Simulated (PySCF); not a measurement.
Hf2O2(CH3)4 at several levels of theory

Computed with PySCF 2.14.0 (density fitting, no spin-orbit coupling) at the geometry relaxed with PBE0:

```xyz
20
Hf2O2(CH3)4 (singlet)
Hf    0.0000    0.0000    1.4841
Hf    0.0000    0.0000   -1.4835
O     1.2940    0.0066    0.0010
O    -1.2940   -0.0066    0.0010
C    -0.0093    1.8746    2.7116
H    -0.0117    2.8028    2.1134
H    -0.8968    1.9199    3.3721
H     0.8759    1.9262    3.3746
C     0.0093   -1.8746    2.7116
H     0.0117   -2.8028    2.1134
H     0.8968   -1.9199    3.3721
H    -0.8759   -1.9262    3.3746
C    -0.0019    1.8772   -2.7075
H    -0.2486    1.6540   -3.7639
H    -0.7343    2.6284   -2.3608
H     0.9841    2.3783   -2.7118
C     0.0019   -1.8772   -2.7075
H     0.2486   -1.6540   -3.7639
H     0.7343   -2.6284   -2.3608
H    -0.9841   -2.3783   -2.7118
```

```tsv
level	basis	state	HOMO (eV)	gap (eV)	charge on Hf1 (e)	dipole about the centre of mass (D)	largest force component (eV/Å)
PBE0	Hf def2-SVP with ECP60, O def2-SVP, C def2-SVP, H def2-SVP	singlet	-7.14	6.01	1.27	0.02	0.01
revPBE	the same	singlet	-5.75	3.90	1.13	0.03	0.69
B3LYP	the same	singlet	-6.88	5.45	1.21	0.02	0.35
CAM-B3LYP	the same	singlet	-8.52	8.29	1.25	0.02	0.11
PBE0	Hf def2-TZVP with ECP60, O def2-TZVP, C def2-TZVP, H def2-TZVP	singlet	-7.22	6.06	1.41	0.03	0.40
```

Charges are Mulliken's, which hang on the basis. The relaxation used the grid (50, 194), these runs (75, 302) or, all-electron (x2c bases, spin-free X2C Hamiltonian), (99, 590).

Problem. What does BLYP with Hf def2-SVP with ECP60, O def2-SVP, C def2-SVP, H def2-SVP give here?

Solution. state singlet, HOMO (eV) -5.64, gap (eV) 3.71, charge on Hf1 (e) 1.06, dipole about the centre of mass (D) 0.03, largest force component (eV/Å) 0.83. Time: 20 s on 4 threads of Arm Neoverse V1, on a shared host, from an already converged density.

In the first row's basis the gap widens with exact exchange: 3.7 to 3.9 eV for BLYP, revPBE (none); 5.5 to 6.0 eV for B3LYP, PBE0 (a fixed share); 8.3 eV for CAM-B3LYP (rising or full at long range).

No frequency check is given that shows the relaxed geometry to be a minimum, and it was reached by following one of several unstable modes of a saddle point.
